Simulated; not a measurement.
All-electron atom: the strontium ion Sr18+ in [Ar] 3d2.

All-electron calculation, Dirac Kohn-Sham, B86b exchange with PBE correlation, spin-unpolarised, spherical densities, finite nucleus; open shells fill j = l - 1/2 first; Fermi nuclear charge, rms radius 4.224 fm. Program: a radial shooting solver on a logarithmic mesh with Libxc functionals.

Energy parts (eV):
part                       energy
total                  -81800.016
kinetic                 84440.529
electron-nucleus      -184251.542
Hartree                 20306.434
exchange-correlation    -2295.438

Orbitals (lengths in bohr, moments of r in powers of bohr; <r^-3> diverges for s and p1/2; r(max) is where P^2 peaks; r(90%) holds 90 % of the orbital's charge):
orbital  occ.  eigenvalue (eV)   r(max)  r(90%)      <r>  <r^-3>
1s1/2       2        -16583.23  0.02553  0.0701  0.03916       -
2s1/2       2        -2805.017   0.1450   0.265   0.1713       -
2p1/2       2        -2613.836   0.1135   0.240   0.1467       -
2p3/2       4        -2544.941   0.1170   0.245   0.1508    1725
3s1/2       2        -883.6407   0.4142   0.656   0.4492       -
3p1/2       2        -815.5318   0.3987   0.653   0.4380       -
3p3/2       4        -801.8961   0.4058   0.663   0.4453   345.6
3d3/2       2        -691.3858   0.3339   0.628   0.4048   52.58
3d5/2       0        -688.6035   0.3358   0.630   0.4070   50.72
4s1/2       0        -414.6018   0.8954    1.28   0.9105       -
4p1/2       0        -388.2613   0.9044    1.31   0.9205       -
4p3/2       0        -383.9702   0.9156    1.32   0.9308   109.3

The highest occupied level is 3d3/2 at -691.39 eV. The electron density at the nucleus is 6.114e+04 e/bohr^3. For comparison, the ionisation energy in NIST's Atomic Spectra Database is 722 eV (theoretical). In exact Kohn-Sham theory the highest level is minus the ionisation energy, but local and semilocal functionals leave it too shallow, through self-interaction and a potential that decays too fast; potentials with the right tail come closer.

Beside tabulated values, note that spin-unpolarised runs miss the spin-polarisation part of the exchange energy of open shells.

Run time: the calculation behind this took 0.09 s of wall time on one thread (processor not recorded).
